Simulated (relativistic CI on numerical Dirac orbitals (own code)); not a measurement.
## No4+ (5f12) in a crystal field

Calculated by Dirac-Coulomb-Breit CI, orbitals from a KLI potential per configuration, a model potential for QED, one configuration in a parametric crystal field, unscaled Slater integrals (own radial code). With so little scaling, terms lie 10 to 35 % too far apart, which can change the order of excited levels.

Field parameters in Wybourne normalisation; cubic f-shell fields have B⁴₄ = √(5/14) B⁴₀ and B⁶₄ = −√(7/2) B⁶₀. The field is a parameter set, without covalency.

S and J are read from ⟨S²⟩ = S(S + 1) and ⟨J²⟩ = J(J + 1) of each level; they are not fictitious spins.

D4h, B20 = 870, B40 = 5600, B44 = 4510, B60 = -2040, B64 = -810 cm⁻¹, the lowest 10 levels:

```json
{"E (cm⁻¹)": "0.0", "Degeneracy": "1", "Irrep": "A1", "S": "0.98", "J": "5.91"}
{"E (cm⁻¹)": "213", "Degeneracy": "2", "Irrep": "E", "S": "0.98", "J": "5.93"}
{"E (cm⁻¹)": "735", "Degeneracy": "1", "Irrep": "A2", "S": "0.98", "J": "5.97"}
{"E (cm⁻¹)": "775", "Degeneracy": "1", "Irrep": "B2", "S": "0.98", "J": "5.97"}
{"E (cm⁻¹)": "955", "Degeneracy": "2", "Irrep": "E", "S": "0.98", "J": "5.98"}
{"E (cm⁻¹)": "1778", "Degeneracy": "1", "Irrep": "B1", "S": "0.98", "J": "6.00"}
{"E (cm⁻¹)": "1892", "Degeneracy": "1", "Irrep": "A1", "S": "0.98", "J": "5.97"}
{"E (cm⁻¹)": "1930", "Degeneracy": "2", "Irrep": "E", "S": "0.98", "J": "5.97"}
{"E (cm⁻¹)": "2380", "Degeneracy": "1", "Irrep": "B2", "S": "0.97", "J": "5.94"}
{"E (cm⁻¹)": "2430", "Degeneracy": "1", "Irrep": "B1", "S": "0.97", "J": "5.94"}
```

Oh, B40 = 6270, B60 = 990 cm⁻¹, the lowest 16 levels:

| E (cm⁻¹) | Degeneracy | Irrep | S | J |
| --- | --- | --- | --- | --- |
| 0.0 | 1 | A1 | 0.98 | 5.90 |
| 437 | 3 | T1 | 0.98 | 5.94 |
| 871 | 3 | T2 | 0.98 | 5.97 |
| 1422 | 1 | A2 | 0.98 | 6.00 |
| 2146 | 3 | T2 | 0.98 | 5.99 |
| 2233 | 2 | E | 0.98 | 5.97 |
| 5135 | 3 | T2 | 0.73 | 4.04 |
| 6453 | 2 | E | 0.76 | 4.03 |
| 6720 | 3 | T1 | 0.76 | 4.08 |
| 6996 | 1 | A1 | 0.76 | 4.14 |
| 17120 | 2 | E | 0.83 | 3.70 |
| 18046 | 3 | T1 | 1.00 | 4.97 |
| 18710 | 3 | T2 | 0.93 | 4.44 |
| 19280 | 2 | E | 0.83 | 3.81 |
| 19507 | 3 | T1 | 1.00 | 4.98 |
| 19967 | 3 | T2 | 0.75 | 2.97 |

Oh, B40 = 4350, B60 = 680 cm⁻¹, the lowest 16 levels:

```tsv
E (cm⁻¹)	Degeneracy	Irrep	S	J
0.0	1	A1	0.98	5.94
273	3	T1	0.98	5.97
550	3	T2	0.98	5.99
915	1	A2	0.98	6.00
1428	3	T2	0.98	5.99
1496	2	E	0.98	5.99
4913	3	T2	0.73	4.02
5838	2	E	0.76	4.02
5996	3	T1	0.76	4.05
6169	1	A1	0.76	4.08
17229	2	E	0.84	3.78
17808	3	T1	1.00	4.98
18270	3	T2	0.94	4.53
18682	2	E	0.83	3.75
18821	3	T1	1.00	4.99
19217	3	T2	0.74	2.85
```

The next free-ion level lies 4680 cm⁻¹ above the lowest; the field splits the ground level into components whose J stays near 6 as long as their spread is small against that gap.

Levels of this model without a field, named by their leading LS term: ³H6 0, ³F4 4680, ³H5 17444, ¹D2 17744, ³H4 22268, ³F3 23590, ³P2 36677, ³H4 39009 cm⁻¹.
